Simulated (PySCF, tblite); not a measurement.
Isomers of C6H9ClO2. Computed with GFN2-xTB (tblite): harmonic, unscaled wavenumbers at the GFN2-xTB geometry, gas phase. Errors from tens to a few hundred cm⁻¹ against measured bands are possible. One conformer each.

Electronic energies: PBE0/pcSseg-1 single points on the GFN2-xTB geometries (PySCF, gas phase).

```
                    SMILES  electronic energy, lowest = 0 (kJ/mol)
      CO/C(C)=C(\C)C(=O)Cl                                    29.9
CO[C@H]1C[C@@H](C(=O)Cl)C1                                    64.1
        CC/C(=C/C(=O)Cl)OC                                    39.1
        CC/C(=C/OC)C(=O)Cl                                    57.9
         COC1(C(=O)Cl)CCC1                                    73.0
CO[C@@]1(C)C[C@@H]1C(=O)Cl                                    60.8
 CO[C@@H]1C[C@]1(C)C(=O)Cl                                    75.4
          CC(=O)OCC/C=C\Cl                                     0.0
```

How do GFN2-xTB zero-point energies change the relative energies?

```
                    SMILES  ZPE (kJ/mol)  of it from modes above 1550 cm⁻¹  electronic (kJ/mol)  with ZPE, lowest = 0 (kJ/mol)  lowest mode (cm⁻¹)  rings
          CC(=O)OCC/C=C\Cl         363.3                             183.5                  0.0                            0.0                   3      0
      CO/C(C)=C(\C)C(=O)Cl         363.0                             182.7                 29.9                           29.6                  31      0
        CC/C(=C/C(=O)Cl)OC         364.9                             182.7                 39.1                           40.6                  45      0
        CC/C(=C/OC)C(=O)Cl         364.1                             182.3                 57.9                           58.6                  27      0
CO[C@@]1(C)C[C@@H]1C(=O)Cl         364.6                             174.4                 60.8                           62.1                  47      1
CO[C@H]1C[C@@H](C(=O)Cl)C1         368.3                             171.4                 64.1                           69.0                  26      1
         COC1(C(=O)Cl)CCC1         368.1                             172.8                 73.0                           77.8                  41      1
 CO[C@@H]1C[C@]1(C)C(=O)Cl         364.6                             173.2                 75.4                           76.6                  46      1
```

The zero-point energies span 5.3 kJ/mol, from `CO/C(C)=C(\C)C(=O)Cl` to `CO[C@H]1C[C@@H](C(=O)Cl)C1`. The lowest isomer stays, but the order above it changes.

And how do the electronic energies of GFN2-xTB itself compare?

`CC(=O)OCC/C=C\Cl` 0.0; `CO/C(C)=C(\C)C(=O)Cl` 0.3; `CC/C(=C/C(=O)Cl)OC` 16.3; `CC/C(=C/OC)C(=O)Cl` 26.0; `CO[C@@]1(C)C[C@@H]1C(=O)Cl` 19.7; `CO[C@H]1C[C@@H](C(=O)Cl)C1` 13.9; `COC1(C(=O)Cl)CCC1` 18.2; `CO[C@@H]1C[C@]1(C)C(=O)Cl` 29.7 kJ/mol, lowest = 0. Against the energies above, taken from the same isomer `CC(=O)OCC/C=C\Cl`, the largest difference is 54.8 kJ/mol.

What do entropy and thermal enthalpy add at 298.15 K and 1 bar (rigid rotor, harmonic oscillator, one conformer each)?

```tsv
SMILES	point group	symmetry number	S (J/(mol K))	H − H(0) (kJ/mol)	ZPE + H − H(0) − TS (kJ/mol)
CC/C(=C/C(=O)Cl)OC	Cs	1	429.2	30.35	267.3
CC/C(=C/OC)C(=O)Cl	C1	1	445.8	31.33	262.5
CO[C@@]1(C)C[C@@H]1C(=O)Cl	C1	1	417.2	29.22	269.5
CO[C@H]1C[C@@H](C(=O)Cl)C1	C1	1	419.5	27.91	271.1
COC1(C(=O)Cl)CCC1	C1	1	410.7	28.11	273.8
CO[C@@H]1C[C@]1(C)C(=O)Cl	C1	1	414.3	29.15	270.2
```

Not tabulated: `CC(=O)OCC/C=C\Cl` (lowest mode only 3 cm⁻¹); `CO/C(C)=C(\C)C(=O)Cl` (point group not settled).

Wall times with 18 atoms in the input, where recorded: PBE0/pcSseg-1 NMR shielding in PySCF (8 runs), 29 s to 2.4 min each. They ran on one thread of various AMD EPYC and Arm Neoverse processors (where recorded). Some hosts were shared with other jobs.
